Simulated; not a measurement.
# Nudged elastic band run: CH6SZn

input.yaml

```yaml
crystal:
  periodic: [false, false, false]
  atoms:
    - { symbol: Zn, position_ang: [0.585543, -0.928009, 0.576652] }
    - { symbol: H, position_ang: [1.145093, -1.19202, 2.006944] }
    - { symbol: C, position_ang: [0.105271, -0.837927, -1.325738] }
    - { symbol: H, position_ang: [-0.110039, 1.871439, 2.193027] }
    - { symbol: S, position_ang: [-1.067285, 1.38092, 1.371345] }
    - { symbol: H, position_ang: [-0.985141, -0.939755, -1.465167] }
    - { symbol: H, position_ang: [0.401335, 0.129305, -1.769323] }
    - { symbol: H, position_ang: [0.589978, -1.631622, -1.918498] }
    - { symbol: H, position_ang: [-0.664756, 2.14767, 0.330659] }
basis:
  gaussian: { orbitals: def2-SVP }
hamiltonian:
  xc: b3lyp
  dispersion: d4
neb:
  order_check: false
  images: 5
  f_tol: 0.05
  max_iterations: 60
  final_atoms:
    - { symbol: Zn, position_ang: [-0.63708919, 0.35523626, -0.32542946] }
    - { symbol: H, position_ang: [1.25806458, -0.31012863, 2.86023479] }
    - { symbol: C, position_ang: [0.00440724, -0.93721719, -1.63411627] }
    - { symbol: H, position_ang: [0.67738406, 0.10234455, 2.58288309] }
    - { symbol: S, position_ang: [-1.39720985, 1.79899879, 1.16297674] }
    - { symbol: H, position_ang: [-0.70714885, -1.77292226, -1.73186421] }
    - { symbol: H, position_ang: [0.12144775, -0.46895131, -2.62472872] }
    - { symbol: H, position_ang: [0.97912353, -1.35100904, -1.32916609] }
    - { symbol: H, position_ang: [-0.29898026, 2.58364982, 1.03911113] }
  initial_path:
    images:
      - { positions_ang: [[0.585543, -0.928009, 0.576652], [1.145093, -1.19202, 2.006944], [0.105271, -0.837927, -1.325738], [-0.110039, 1.871439, 2.193027], [-1.067285, 1.38092, 1.371345], [-0.985141, -0.939755, -1.465167], [0.401335, 0.129305, -1.769323], [0.589978, -1.631622, -1.918498], [-0.664756, 2.14767, 0.330659]] }
      - { positions_ang: [[0.40408447, -0.58309345, 0.38383451], [0.99620005, -0.83445615, 1.96968491], [0.11296455, -0.92514991, -1.4240305], [-0.05225939, 1.4387592, 2.18578114], [-1.09426368, 1.52050513, 1.46757408], [-0.92384218, -1.17778125, -1.53856195], [0.35343352, -0.08901837, -2.02259895], [0.71030856, -1.68640881, -1.78628988], [-0.50662691, 2.33664461, 0.76450763]] }
      - { positions_ang: [[0.22262594, -0.23817791, 0.19101703], [0.8473071, -0.4768923, 1.93242583], [0.12065811, -1.01237281, -1.52232299], [0.00552022, 1.00607941, 2.17853528], [-1.12124235, 1.66009026, 1.56380316], [-0.86254335, -1.4158075, -1.6119569], [0.30553203, -0.30734174, -2.27587489], [0.83063913, -1.74119563, -1.65408177], [-0.34849782, 2.52561922, 1.19835626]] }
      - { positions_ang: [[0.04116741, 0.10673764, -0.00180046], [0.69841416, -0.11932845, 1.89516674], [0.12835166, -1.09959572, -1.62061549], [0.06329983, 0.57339961, 2.17128942], [-1.14822103, 1.79967538, 1.66003223], [-0.80124453, -1.65383375, -1.68535184], [0.25763055, -0.52566511, -2.52915084], [0.95096969, -1.79598244, -1.52187365], [-0.19036874, 2.71459383, 1.63220489]] }
      - { positions_ang: [[-0.18491812, 0.18957051, -0.1096768], [0.8849643, -0.18292851, 2.21685609], [0.08703685, -1.04546954, -1.62511575], [0.26799457, 0.41638126, 2.30848731], [-1.2312173, 1.79944985, 1.49434707], [-0.7698793, -1.69352992, -1.70085597], [0.21223628, -0.50676051, -2.56101013], [0.9603543, -1.64765797, -1.4576378], [-0.22657258, 2.67094583, 1.43450697]] }
      - { positions_ang: [[-0.41100365, 0.27240339, -0.21755313], [1.07151444, -0.24652857, 2.53854544], [0.04572205, -0.99134336, -1.62961601], [0.47268931, 0.2593629, 2.4456852], [-1.31421357, 1.79922432, 1.32866191], [-0.73851407, -1.73322609, -1.71636009], [0.16684201, -0.48785591, -2.59286943], [0.96973892, -1.49933351, -1.39340194], [-0.26277642, 2.62729783, 1.23680905]] }
      - { positions_ang: [[-0.63708919, 0.35523626, -0.32542946], [1.25806458, -0.31012863, 2.86023479], [0.00440724, -0.93721719, -1.63411627], [0.67738406, 0.10234455, 2.58288309], [-1.39720985, 1.79899879, 1.16297674], [-0.70714885, -1.77292226, -1.73186421], [0.12144775, -0.46895131, -2.62472872], [0.97912353, -1.35100904, -1.32916609], [-0.29898026, 2.58364982, 1.03911113]] }
```

Run as:

```bash
$ dft run input.yaml --threads 2 --pin off --max-ram 3072MiB --backend cpu --events-out ev --progress --plain --runs-dir out
```

Output, in part (warnings, iteration lines, the closing report on the highest movable image, with atoms numbered from 0):

```
NEB end point (image 0): max|allowed force component| = 2.987e-2 eV/Å (the criterion of neb.relax_end_points is 1.000e-2)
NEB end point (image 6): max|allowed force component| = 3.116e-2 eV/Å (the criterion of neb.relax_end_points is 1.000e-2)
NEB iter   1: max|band force component| = 4.026e0 eV/Å  barrier→ = 1.3138 eV  barrier← = 1.9299 eV  Δτ_max = 0.2000 Å  (181 SCF iters)
NEB iter   2: max|band force component| = 1.571e0 eV/Å  barrier→ = 0.7040 eV  barrier← = 1.3201 eV  Δτ_max = 0.1985 Å  (143 SCF iters)
NEB iter   3: max|band force component| = 6.915e-1 eV/Å  barrier→ = 0.7691 eV  barrier← = 1.3852 eV  Δτ_max = 0.1995 Å  (144 SCF iters)
NEB iter   4: max|band force component| = 5.278e-1 eV/Å  barrier→ = 0.7444 eV  barrier← = 1.3605 eV  Δτ_max = 0.1974 Å  (143 SCF iters)
NEB iter   5: max|band force component| = 5.483e-1 eV/Å  barrier→ = 0.6662 eV  barrier← = 1.2824 eV  CI = image 3  Δτ_max = 0.1706 Å  (143 SCF iters)
NEB iter   6: max|band force component| = 2.423e-1 eV/Å  barrier→ = 0.7338 eV  barrier← = 1.3499 eV  CI = image 3  Δτ_max = 0.0615 Å  (142 SCF iters)
NEB iter   7: max|band force component| = 9.500e-2 eV/Å  barrier→ = 0.7289 eV  barrier← = 1.3451 eV  CI = image 3  Δτ_max = 0.1168 Å  (138 SCF iters)
NEB iter   8: max|band force component| = 1.936e-1 eV/Å  barrier→ = 0.7266 eV  barrier← = 1.3427 eV  CI = image 3  Δτ_max = 0.0495 Å  (146 SCF iters)
NEB iter   9: max|band force component| = 3.910e-2 eV/Å  barrier→ = 0.7248 eV  barrier← = 1.3409 eV  CI = image 3  Δτ_max = 0.0361 Å  (146 SCF iters)
NEB iter  10: max|band force component| = 4.519e-2 eV/Å  barrier→ = 0.7236 eV  barrier← = 1.3397 eV  CI = image 3  Δτ_max = 0.0000 Å  (162 SCF iters)
Total energy: -60379.88537458 eV, -2218.9198605595 hartree
Atom 0 at     0.132189    -0.208547     0.325888 Å, force     0.009606     0.011980     0.025439 eV/Å
Atom 1 at     0.823500    -0.174052     1.926761 Å, force     0.012752    -0.002499    -0.008314 eV/Å
Atom 2 at     0.107198    -0.987938    -1.464852 Å, force    -0.011174    -0.020590    -0.009902 eV/Å
Atom 3 at     0.061946     0.609772     2.013752 Å, force    -0.035708    -0.001819     0.009627 eV/Å
Atom 4 at    -1.162867     1.625313     1.518589 Å, force     0.017697     0.007600     0.019170 eV/Å
Atom 5 at    -0.884564    -1.424085    -1.665722 Å, force     0.005836     0.004964    -0.008559 eV/Å
Atom 6 at     0.295895    -0.206233    -2.217781 Å, force    -0.000004    -0.004927    -0.007265 eV/Å
Atom 7 at     0.867272    -1.776081    -1.573213 Å, force     0.006491    -0.001127    -0.010086 eV/Å
Atom 8 at    -0.240571     2.541852     1.136479 Å, force    -0.005495     0.006418    -0.010111 eV/Å
Dipole moment:     0.235410    -0.054076    -0.115736 e Å
```

The run converged. The band force fell under the threshold earlier too, but the program's further tests of the path sent the band on. A vibrational analysis at the climbing image gives one clearly imaginary mode, 1058i cm⁻¹: a first-order saddle point. The orbitals stay closed-shell, which can raise the energy where a bond breaks towards radicals; this wasn't checked here.

Final band (atoms are numbered from 1 in the order of the input):

```json
{"image": "0", "path coordinate (Å)": "0.00", "energy (eV)": "0.00", "Zn1–H2 (Å)": "1.56", "H4–S5 (Å)": "1.35", "H2–H4 (Å)": "3.32"}
{"image": "1", "path coordinate (Å)": "0.99", "energy (eV)": "0.01", "Zn1–H2 (Å)": "1.56", "H4–S5 (Å)": "1.35", "H2–H4 (Å)": "2.98"}
{"image": "2", "path coordinate (Å)": "1.98", "energy (eV)": "0.08", "Zn1–H2 (Å)": "1.57", "H4–S5 (Å)": "1.36", "H2–H4 (Å)": "2.12"}
{"image": "3", "path coordinate (Å)": "2.97", "energy (eV)": "0.72", "Zn1–H2 (Å)": "1.74", "H4–S5 (Å)": "1.67", "H2–H4 (Å)": "1.10"}
{"image": "4", "path coordinate (Å)": "3.80", "energy (eV)": "-0.24", "Zn1–H2 (Å)": "2.36", "H4–S5 (Å)": "2.38", "H2–H4 (Å)": "0.78"}
{"image": "5", "path coordinate (Å)": "4.62", "energy (eV)": "-0.59", "Zn1–H2 (Å)": "3.15", "H4–S5 (Å)": "2.85", "H2–H4 (Å)": "0.76"}
{"image": "6", "path coordinate (Å)": "5.44", "energy (eV)": "-0.62", "Zn1–H2 (Å)": "3.77", "H4–S5 (Å)": "3.03", "H2–H4 (Å)": "0.76"}
```

The run took 43 s on 2 threads of AMD EPYC 9R45 96-Core Processor (Zen 5) (shared host), peak memory 0.21 GiB.
